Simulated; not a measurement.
Reactions of H7SbSi2 (`[SiH3][SbH][SiH3]`).

Gas-phase electronic energies from the program, PBE0-D4/def2-TZVP geometries. CCSD(T)/CBS adds triple-zeta CCSD(T) − MP2 to the extrapolated MP2 energy (def2 sets, frozen cores). This one scheme is used for every species, atoms too. DFT in def2-TZVPP. B3LYP here is the variant with VWN-RPA as its local correlation; programs differ in this. Open shells (•) are unrestricted, without spin–orbit coupling. Spin–orbit coupling would lower the free atoms: a little for Si. def2 core potentials past Kr. For Cd, Sb, Sn outer-core shells are correlated without core-valence functions, so the limit isn't a true one: a few kJ/mol of doubt a bond, and 10 to 20 or more in all where bonds break to atoms. One conformer a species, not always the lowest.

```csv
reaction,B3LYP-D4 (eV)
`[SiH3][SbH][SiH3]` + `CCO` → `CC[O][SbH][SiH3]` + SiH₄,0.43
`[SiH3][SbH][SiH3]` + `CN[SiH2]Cl` → `CN([SiH3])[SiH2]Cl` + `[SiH3][SbH2]`,-0.11
`[SiH3][SbH][SiH3]` + `[OH][SbH2]` → `[SiH3][O][SbH2]` + `[SiH3][SbH2]`,-0.62
`[SiH3][SbH][SiH3]` + `C[O][Cd][OH]` → `[CH3][SbH][SiH3]` + `[OH][Cd][O][SiH3]`,-1.44
`[SiH3][SbH][SiH3]` + H–F → `[F][SbH][SiH3]` + SiH₄,0.10
`[SiH3][SbH][SiH3]` → 7 H• + Sb• + 2 Si•,27.71
`[SiH3][SbH][SiH3]` + `[OH][SnH2][Cl]` → `[SiH3][O][SnH2][Cl]` + `[SiH3][SbH2]`,-0.65
`[SiH3][SbH][SiH3]` + `CON` → `[NH2][SbH][SiH3]` + `CO[SiH3]`,-2.35
`[SiH3][SbH][SiH3]` + H₂ → `[SiH3][SbH2]` + SiH₄,0.18
`[SiH3][SbH][SiH3]` + `O[Si]S` → `[SiH3]O[Si]S` + `[SiH3][SbH2]`,-0.64
```

**Question.** Give the CCSD(T)/CBS values in the same order. (Estimate.)

**Answer.** The calculation gave: 0.50, -0.09, -0.57, -1.55, 0.27, 27.72, -0.63, -2.42, 0.24, -0.59 eV.

Largest T1 diagnostic: 0.017, for `C[O][Cd][OH]`.

Wall times of runs on species here (2 to 14 atoms): PBE0-D4/def2-TZVPP single point (22 runs), 0.05 to 6 s each on 2 to 4 threads, plus one NVIDIA H100 GPU for one of the runs; PBE0-D4/def2-TZVP vibrational analysis (21 runs), 0.15 s to 4.4 min each on 2 to 4 threads. They ran on various AMD EPYC, Arm Neoverse and Intel Xeon processors (where recorded). Some hosts and some GPUs were shared, and the program was a development build.
